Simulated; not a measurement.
Consider the ligand exchange at a B–N bond: `NB(N)CO` + H₂Se → `NB([SeH])CO` + NH₃.

Computed with an electronic-structure code on PBE0-D4/def2-TZVP structures; ΔE is electronic, products minus reactants. CCSD(T)/CBS adds triple-zeta CCSD(T) − MP2 to the extrapolated MP2 energy (def2 sets, frozen cores). This one scheme is used for every species. Functionals use def2-TZVPP. For Se outer-core shells are correlated without core-valence functions, which leaves a few kJ/mol of doubt a bond. Scalar relativity is left out up to krypton. One conformer a species, not always the lowest.

CCSD(T)/CBS gives +21.1 kJ/mol.

**Question.** Another level gave +28.2 kJ/mol. Which?
A. PBE0-D4/def2-TZVPP
B. HF/def2-TZVPP
C. MP2/def2-TZVPP
D. ωB97X-V/def2-TZVPP

**Answer.** D. ωB97X-V 28.2, PBE0-D4 23.6, MP2/def2-TZVPP 17.8, HF/def2-TZVPP 38.5 kJ/mol.

Largest T1 diagnostic among the species: 0.011.

In def2-TZVPP, CCSD(T) changes the Hartree–Fock value by −15.8 kJ/mol (the triples alone add −3.3 kJ/mol) and MP2 changes it by −20.7 kJ/mol. The D4 term adds −4.6 kJ/mol with B3LYP and −2.4 kJ/mol with PBE0; it sums over pairs of atoms, weighted by their polarisabilities, and B3LYP, whose exchange is more repulsive, gets the larger term.

B3LYP here is the variant with VWN-RPA as its local correlation; programs differ in this.

CCSD(T)/CBS has its own doubt, a few kJ/mol and more with outer-core shells, so smaller differences from it don't rank the levels.

Wall-clock times of runs on species here (3 to 12 atoms): PBE0-D4/def2-TZVPP single point (4 runs), 0.46 to 3.5 s each; wB97X-V/def2-TZVPP single point (4 runs), 1.3 to 9 s each; PBE0-D4/def2-TZVP relaxation (4 runs), 2.4 to 40 s each; CCSD(T)/def2-TZVPP single point (4 runs), 1.4 s to 4.9 min each. They ran on 2 to 4 threads of various AMD EPYC and Arm Neoverse processors. The hosts were shared, and the program was a development build.
